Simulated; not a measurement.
Program: an electronic-structure code.

Input file:

```yaml
crystal:
  periodic: [false, false, false]
  atoms:
    - { symbol: B, position_ang: [-0.44967, -0.115056, -1.193376] }
    - { symbol: C, position_ang: [-0.768379, -0.601747, 0.038254] }
    - { symbol: As, position_ang: [0.74328, -0.100402, 1.220611] }
    - { symbol: H, position_ang: [-0.09114, 0.336611, -2.210859] }
    - { symbol: H, position_ang: [-1.53611, -1.192008, 0.504412] }
    - { symbol: H, position_ang: [0.378859, 1.360182, 1.519813] }
    - { symbol: H, position_ang: [1.72315, 0.312409, 0.121136] }
basis:
  gaussian: { orbitals: def2-TZVP }
hamiltonian:
  xc: b3lyp
  dispersion: d4
neb:
  order_check: false
  images: 9
  f_tol: 0.03
  max_iterations: 8
  final_atoms:
    - { symbol: B, position_ang: [-0.65880712, -0.10479322, -1.47651656] }
    - { symbol: C, position_ang: [-0.5087474, -0.4007587, -0.15083849] }
    - { symbol: As, position_ang: [0.98268316, 0.68425759, 0.56950319] }
    - { symbol: H, position_ang: [-0.70790561, 0.21521201, -2.60058773] }
    - { symbol: H, position_ang: [-1.02245701, -1.07132262, 0.51857392] }
    - { symbol: H, position_ang: [0.24811496, 1.14178792, 1.82953666] }
  initial_path: idpp
```

Launched with:

```bash
$ dft run input.yaml --threads 2 --pin off --max-ram 3072MiB --backend cpu --events-out ev --progress --plain --runs-dir out
```

Task: What does the program answer?

Result: The input was rejected before any iteration.

```
Error: invalid value for `neb.final_atoms`: lists 6 atoms but crystal.atoms has 7 — the final endpoint must contain the same atoms in the same order
```

The B3LYP-D4/def2-TZVP path search behind this (7 atoms in its input) lasted 0.03 s of wall time on 2 threads of Intel Xeon Platinum 8488C (Sapphire Rapids). The host was shared with other jobs. The program was a development build.
